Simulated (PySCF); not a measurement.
Compound: Zr(C5H4OMe)Cl3, C6H7Cl3OZr (singlet state).
Cartesian coordinates in Å at the PBE0-D3(BJ)/def2-SVP level; atoms count from 1:
```xyz
18
C6H7Cl3OZr angstrom
Zr    -0.3609    0.7808   -1.5338
C     -0.2550   -0.5036    0.6780
O     -0.0795   -1.8234    0.7008
C      1.2461   -2.2979    0.6511
C     -1.5359    0.1008    0.5621
C     -1.3546    1.5074    0.6032
C      0.0299    1.7711    0.6726
C      0.7214    0.5258    0.6999
H      1.7546   -1.9667   -0.2706
H      1.1885   -3.3925    0.6571
H      1.8251   -1.9612    1.5276
H     -2.4769   -0.4420    0.4962
H     -2.1460    2.2533    0.5509
H      0.4981    2.7552    0.6899
H      1.8000    0.3996    0.7530
Cl     1.8661    0.7614   -2.3260
Cl    -1.4024    2.6512   -2.5162
Cl    -1.3749   -1.1024   -2.5179
```

Method used: TDDFT B3LYP/def2-SVPD, vertical, gas phase, core orbitals frozen in the response, def2 core potentials past Kr in PySCF 2.14.0, density-fitted response routines. Spin–orbit coupling is left out.

Computed states:

```tsv
state	E (eV)	f
S1	3.86	0.0095
S2	3.94	0.017
S3	4.15	0.015
S4	4.49	0.017
S5	4.59	0.011
S6	4.82	0.016
S7	5.36	0.012
S8	5.51	0.017
S9	5.52	0.0041
S10	5.58	0.0031
```

Broadening: Gaussians 0.4 eV wide at half height, area fixed by f = 4.319×10⁻⁹ ∫ε dν̃. The width is an assumption, not a result. The curve ends short of the highest state used, and states not computed would add to its high-energy end.

(1) What does the envelope look like, and where are its maxima?

(2) Coming from long wavelengths, where does ε first pass 100 L mol⁻¹ cm⁻¹?

(3) On this curve, what absorbance would a 10⁻⁴ mol/L sample give at 266 nm over a 1 cm path?

Results:

(1) 
```
λ (nm)  ε (L mol⁻¹ cm⁻¹)
 249.1               848
 252.9              1163
 256.6              1471
 260.4              1739
 264.1              1945
 267.9              2088
 271.6              2137
 275.4              2075
 279.1              1931
 282.8              1766
 286.6              1649
 290.3              1630
 294.1              1709
 297.8              1853
 301.6              2022
 305.3              2161
 309.0              2239
 312.8              2231
 316.5              2129
 320.3              1936
 324.0              1684
 327.8              1390
 331.5              1100
 335.3               825
 339.0               597
 342.7               415
 346.5               274
 350.2               176
 354.0               108
 357.7                65
 361.5                37
 365.2                21
 368.9                11
 372.7                 6
 376.4                 3
 380.2                 2
```

Maxima: 311 nm (3.99 eV), ε about 2200, made up of S1 (21%), S2 (48%) and S3 (30%); 271 nm (4.57 eV), ε about 2100, made up of S4 (47%), S5 (35%) and S6 (16%) (ε in L mol⁻¹ cm⁻¹; maxima over ε = 5, shares over 10%).

(2) At about 354 nm (3.50 eV), 0.36 eV below S1.

(3) 266 nm is 4.661 eV, where ε is about 2000 L mol⁻¹ cm⁻¹, so A = ε c l ≈ 0.2 (Beer–Lambert, with the gas-phase spectrum and the assumed width).

The TDDFT B3LYP/def2-SVPD run behind this (18 atoms in its input) took 5.6 min (wall time) on one thread of Intel Xeon at 2.5 GHz, with a peak memory of 1.6 GiB. The host was shared with other jobs, which can slow a run.
